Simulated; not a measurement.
Results of a calculation; reference values are marked as such.
Re2+, 73 electrons, occupied as [Xe] 4f14 5d(up 3, down 2) (spins set by hand, not the high-spin state).

Level of theory: scalar-relativistic Kohn-Sham, PBE, spin-polarised, spherical densities, finite nucleus; Fermi nuclear charge, rms radius 5.3698 fm (a radial shooting solver on a logarithmic mesh with Libxc functionals).

Energy parts (eV):
total: -454117.22
kinetic: 501637.13
electron-nucleus: -1122748.77
Hartree: 175972.42
exchange-correlation: -8977.99

Orbitals (lengths in bohr, moments of r in powers of bohr; <r^-3> diverges for s and p1/2; r(max) is where P^2 peaks):
| orbital | occ. | eigenvalue (eV) | r(max) | <r> | <r^-3> |
|---|---|---|---|---|---|
| 1s up | 1 | -71653.21 | 0.01124 | 0.01804 | - |
| 1s down | 1 | -71653.21 | 0.01124 | 0.01804 | - |
| 2s up | 1 | -12437.82 | 0.06453 | 0.07623 | - |
| 2s down | 1 | -12437.77 | 0.06453 | 0.07623 | - |
| 2p up | 3 | -10859.15 | 0.05303 | 0.06834 | 20800 |
| 2p down | 3 | -10859.11 | 0.05303 | 0.06834 | 20800 |
| 3s up | 1 | -2892.390 | 0.1820 | 0.1974 | - |
| 3s down | 1 | -2892.375 | 0.1820 | 0.1974 | - |
| 3p up | 3 | -2426.656 | 0.1803 | 0.1979 | 4663 |
| 3p down | 3 | -2426.640 | 0.1803 | 0.1979 | 4663 |
| 3d up | 5 | -1897.930 | 0.1469 | 0.1792 | 595.3 |
| 3d down | 5 | -1897.897 | 0.1469 | 0.1792 | 595.3 |
| 4s up | 1 | -616.7424 | 0.4126 | 0.4406 | - |
| 4s down | 1 | -616.6970 | 0.4126 | 0.4406 | - |
| 4p up | 3 | -463.9239 | 0.4330 | 0.4685 | 1091 |
| 4p down | 3 | -463.8822 | 0.4330 | 0.4685 | 1090 |
| 4d up | 5 | -271.9690 | 0.4432 | 0.5000 | 119.7 |
| 4d down | 5 | -271.9200 | 0.4433 | 0.4999 | 119.7 |
| 4f up | 7 | -58.9595 | 0.4169 | 0.5809 | 20.95 |
| 4f down | 7 | -58.8621 | 0.4168 | 0.5800 | 20.99 |
| 5s up | 1 | -102.0265 | 0.9383 | 1.037 | - |
| 5s down | 1 | -101.5882 | 0.9372 | 1.035 | - |
| 5p up | 3 | -63.9295 | 1.062 | 1.208 | 162.2 |
| 5p down | 3 | -63.3495 | 1.060 | 1.205 | 163.4 |
| 5d up | 3 | -21.7482 | 1.407 | 1.778 | 8.854 |
| 5d down | 2 | -21.0445 | 1.404 | 1.786 | 8.854 |

The highest occupied level is 5d down at -21.044 eV. The spin density at the nucleus is -4.872 e/bohr^3 (1s -0.025, 2s -0.391, 3s 0.041, 4s 0.444, 5s -4.941). The electron density at the nucleus is 1.649e+06 e/bohr^3 (large components only). The density falls to 0.001 e/bohr^3 at r = 3.71 bohr. Spin moment in Bohr magnetons: 1. Summed over all electrons, <r^2> = 42.40 bohr^2, which gives a Langevin (diamagnetic) susceptibility term of -33.6 x 10^-6 cm^3/mol.

Time and hardware: the run behind this took 0.3 s (wall time) on one thread (processor not recorded).
